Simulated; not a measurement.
Molecule: KF (charge 0, singlet). SMILES: [F][K]

Atoms: K1, F2. Bonds: K1-F2.

Optimised bond lengths (Å) and angles (degrees) at several levels: HF/def2-TZVP with the program; PBE/def2-TZVP with the program; r2SCAN/def2-TZVP with the program; B3LYP-D3(BJ)/def2-TZVP with the program; PBE0/def2-TZVP with the program.

```tsv
coordinate	HF/def2-TZVP	PBE/def2-TZVP	r2SCAN/def2-TZVP	B3LYP-D3(BJ)/def2-TZVP	PBE0/def2-TZVP
K1-F2	2.222	2.199	2.194	2.202	2.189
```
